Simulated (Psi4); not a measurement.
Method: SAPT0/jun-cc-pVDZ, frozen core run with Psi4 1.11.

Psi4 input:

```
molecule {
0 1
N 0.00143588 -0.00087835 0.27907990
H -0.55259008 -0.76394852 -0.09259353
H -0.38626261 0.86055020 -0.08833249
H 0.93741682 -0.09572333 -0.09815387
--
0 1
C 5.38158123 -1.40172979 -1.57968223
C 4.58238935 -0.86706225 -2.58073563
C 3.29470121 -0.45792253 -2.25330473
N 2.78249877 -0.55071383 -1.02615672
C 3.55957924 -1.06578811 -0.07344098
C 4.85981842 -1.50389868 -0.29747780
H 6.38992408 -1.73184021 -1.79430788
H 4.94476330 -0.76723644 -3.59521770
H 2.64474331 -0.03597791 -3.01260949
H 3.12249625 -1.13188635 0.91732720
H 5.44444042 -1.91378465 0.51532167
units angstrom
symmetry c1
no_reorient
no_com
}
set basis jun-cc-pvdz
set scf_type df
set freeze_core true
energy('sapt0')
```

Part of the output:

```
    SAPT Results
  --------------------------------------------------------------------------------------------------------
    Electrostatics                -10.77259210 [mEh]      -6.75990360 [kcal/mol]     -28.28343665 [kJ/mol]
      Elst10,r                    -10.77259210 [mEh]      -6.75990360 [kcal/mol]     -28.28343665 [kJ/mol]

    Exchange                       12.66764115 [mEh]       7.94906484 [kcal/mol]      33.25888727 [kJ/mol]
      Exch10                       12.66764115 [mEh]       7.94906484 [kcal/mol]      33.25888727 [kJ/mol]
      Exch10(S^2)                  12.54754116 [mEh]       7.87370095 [kcal/mol]      32.94356477 [kJ/mol]

    Induction                      -3.07289360 [mEh]      -1.92826984 [kcal/mol]      -8.06788103 [kJ/mol]
      Ind20,r                      -4.41011596 [mEh]      -2.76738954 [kcal/mol]     -11.57875786 [kJ/mol]
      Exch-Ind20,r                  2.72054732 [mEh]       1.70716922 [kcal/mol]       7.14279602 [kJ/mol]
      delta HF,r (2)               -1.38332496 [mEh]      -0.86804952 [kcal/mol]      -3.63191919 [kJ/mol]

    Dispersion                     -3.65280675 [mEh]      -2.29217084 [kcal/mol]      -9.59044281 [kJ/mol]
      Disp20                       -4.49886290 [mEh]      -2.82307909 [kcal/mol]     -11.81176291 [kJ/mol]
      Exch-Disp20                   0.84605614 [mEh]       0.53090824 [kcal/mol]       2.22132010 [kJ/mol]
      Disp20 (SS)                  -2.24943145 [mEh]      -1.41153954 [kcal/mol]      -5.90588145 [kJ/mol]
      Disp20 (OS)                  -2.24943145 [mEh]      -1.41153954 [kcal/mol]      -5.90588145 [kJ/mol]
      Exch-Disp20 (SS)              0.48730238 [mEh]       0.30578686 [kcal/mol]       1.27941221 [kJ/mol]
      Exch-Disp20 (OS)              0.35875377 [mEh]       0.22512139 [kcal/mol]       0.94190788 [kJ/mol]

  Total HF                         -1.17784454 [mEh]      -0.73910861 [kcal/mol]      -3.09243041 [kJ/mol]
  Total SAPT0                      -4.83065129 [mEh]      -3.03127945 [kcal/mol]     -12.68287322 [kJ/mol]
```
